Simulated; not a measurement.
Fm4+, configuration [Xe] 4f14 5d10 5f10 6s1 6p6 7s1 (not the ground configuration).

All-electron calculation, Dirac Kohn-Sham, AM05, spin-unpolarised, spherical densities, finite nucleus; open shells are shared between the two j in proportion to 2j + 1; Fermi nuclear charge, rms radius 5.89 fm (estimated from 0.836 A^(1/3) + 0.57 fm). Program: a radial shooting solver on a logarithmic mesh with Libxc functionals.

Energy parts (eV):
total: -948568.99
kinetic: 1220392.04
electron-nucleus: -2498734.11
Hartree: 344538.53
exchange-correlation: -14765.46

Orbitals (lengths in bohr, moments of r in powers of bohr; <r^-3> diverges for s and p1/2):
| orbital | occ. | eigenvalue (eV) | <r^-3> | <r^2> | small-component weight |
|---|---|---|---|---|---|
| 1s1/2 | 2 | -142098.1 | - | 0.0002054 | 1.55e-01 |
| 2s1/2 | 2 | -27465.75 | - | 0.002980 | 3.72e-02 |
| 2p1/2 | 2 | -26610.52 | - | 0.002006 | 3.75e-02 |
| 2p3/2 | 4 | -20771.27 | 48020 | 0.003161 | 3.05e-02 |
| 3s1/2 | 2 | -7152.852 | - | 0.01936 | 1.29e-02 |
| 3p1/2 | 2 | -6751.449 | - | 0.01720 | 1.29e-02 |
| 3p3/2 | 4 | -5377.013 | 12360 | 0.02322 | 1.08e-02 |
| 3d3/2 | 4 | -4742.374 | 2220 | 0.01723 | 1.07e-02 |
| 3d5/2 | 6 | -4478.041 | 1619 | 0.01880 | 1.03e-02 |
| 4s1/2 | 2 | -1946.331 | - | 0.08828 | 4.85e-03 |
| 4p1/2 | 2 | -1758.813 | - | 0.08695 | 4.75e-03 |
| 4p3/2 | 4 | -1385.425 | 3415 | 0.1127 | 3.95e-03 |
| 4d3/2 | 4 | -1088.401 | 586.6 | 0.1096 | 3.74e-03 |
| 4d5/2 | 6 | -1022.074 | 414.8 | 0.1174 | 3.55e-03 |
| 4f5/2 | 6 | -630.3124 | 107.7 | 0.1062 | 3.21e-03 |
| 4f7/2 | 8 | -611.8816 | 99.54 | 0.1098 | 3.14e-03 |
| 5s1/2 | 2 | -489.4591 | - | 0.3597 | 1.69e-03 |
| 5p1/2 | 2 | -411.6081 | - | 0.3824 | 1.59e-03 |
| 5p3/2 | 4 | -314.1759 | 886.1 | 0.4957 | 1.29e-03 |
| 5d3/2 | 4 | -199.7915 | 131.1 | 0.5954 | 1.07e-03 |
| 5d5/2 | 6 | -185.2756 | 90.97 | 0.6408 | 1.00e-03 |
| 6s1/2 | 1 | -110.4929 | - | 1.645 | 4.39e-04 |
| 6p1/2 | 2 | -85.9266 | - | 1.965 | 3.68e-04 |
| 6p3/2 | 4 | -68.3074 | 154.5 | 2.645 | 2.75e-04 |
| 5f5/2 | 4.28571 | -58.7438 | 13.87 | 1.174 | 5.88e-04 |
| 5f7/2 | 5.71429 | -56.4726 | 12.54 | 1.231 | 5.63e-04 |
| 7s1/2 | 1 | -36.3229 | - | 7.780 | 1.04e-04 |

The highest occupied level is 7s1/2 at -36.323 eV. The density falls to 0.001 e/bohr^3 at r = 3.76 bohr. The electron density at the nucleus is 1.214e+07 e/bohr^3. Summed over all electrons, <r^2> = 49.52 bohr^2, which gives a Langevin (diamagnetic) susceptibility term of -39.2 x 10^-6 cm^3/mol.

Run time: the calculation behind this took 0.27 s on one thread (processor not recorded).
